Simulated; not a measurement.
Basis sets compared for fac-V(acnac)3 (C15H24N3O3V). Charge 0, multiplicity 3. Geometry PBE-D4/def2-SVP. The program on 2 threads of AMD EPYC 7R13 on a shared host and a share (18 GiB) of an NVIDIA H100 80GB HBM3; times are rough, and most runs start from earlier orbitals.

```xyz
46

C     2.7331    1.2388    0.5456
C     3.8666    1.2356    1.5445
C     2.5247    2.3422   -0.2935
C     1.5740    2.3546   -1.3609
C     1.6902    3.4470   -2.4013
C    -0.7734   -1.3919    2.3123
C    -0.9280   -2.7014    3.0519
C    -1.2356   -0.1906    2.8878
C    -1.1105    1.0867    2.2869
C    -1.6045    2.3036    3.0398
C     0.0996   -2.4287   -2.0432
C     0.9073   -3.5466   -2.6635
C    -1.3088   -2.4187   -2.1616
C    -2.1184   -1.3437   -1.7258
C    -3.5951   -1.3566   -2.0610
N     0.6509    1.4138   -1.4829
N    -0.5650    1.2635    1.0809
N    -1.6316   -0.3064   -1.0446
O     2.0233    0.1585    0.5180
O    -0.2029   -1.4729    1.1614
O     0.7738   -1.5076   -1.4640
V     0.2012   -0.0893   -0.1779
H     4.4493    2.1756    1.5365
H     3.4589    1.0652    2.5627
H     4.5449    0.3837    1.3314
H     3.2216    3.1887   -0.2190
H     1.8839    4.4303   -1.9274
H     0.7714    3.5278   -3.0155
H     2.5443    3.2450   -3.0823
H     0.1061    1.4845   -2.3517
H    -1.4371   -2.5872    4.0271
H    -1.4983   -3.4164    2.4231
H     0.0720   -3.1545    3.2149
H    -1.7043   -0.2432    3.8799
H    -2.0165    2.0428    4.0324
H    -2.3962    2.8281    2.4627
H    -0.7766    3.0296    3.1880
H    -0.5249    2.2515    0.7967
H     0.2809   -4.2846   -3.1982
H     1.6525   -3.1200   -3.3659
H     1.4834   -4.0658   -1.8699
H    -1.7908   -3.2390   -2.7098
H    -3.8940   -2.2722   -2.6042
H    -3.8588   -0.4798   -2.6899
H    -4.2016   -1.2866   -1.1334
H    -2.3412    0.4068   -0.8370
```

Single mean-field runs in def2-SVP, def2-TZVP are fitted with def2-universal-jkfit. Another isomer (triplet) lies 0.11 eV lower at PBE0-D4/def2-TZVP; other spin states weren't run for this one.

Binding counts from free atoms (C triplet, N quartet, O triplet, V quartet, H doublet) in the same basis, without a counterpoise term.

```csv
level,functions,energy (Eh),HOMO (eV),LUMO (eV),binding per atom (eV),wall time
PBE-D4/def2-SVP,445,-1918.0092,-2.99,-2.48,–,6 s
PBE0-D4/def2-SVP,445,-1918.0779,-4.90,-1.15,4.67,8 s
```

(1) Estimate the rows for PBE-D4/def2-TZVP (with forces), PBE0-D4/def2-TZVP.

Results:

(1) 
```tsv
level	functions	energy (Eh)	HOMO (eV)	LUMO (eV)	binding per atom (eV)	wall time
PBE-D4/def2-TZVP (with forces)	840	-1919.1973	-3.13	-2.62	–	12 s
PBE0-D4/def2-TZVP	840	-1919.2517	-4.96	-1.21	–	14 s
```
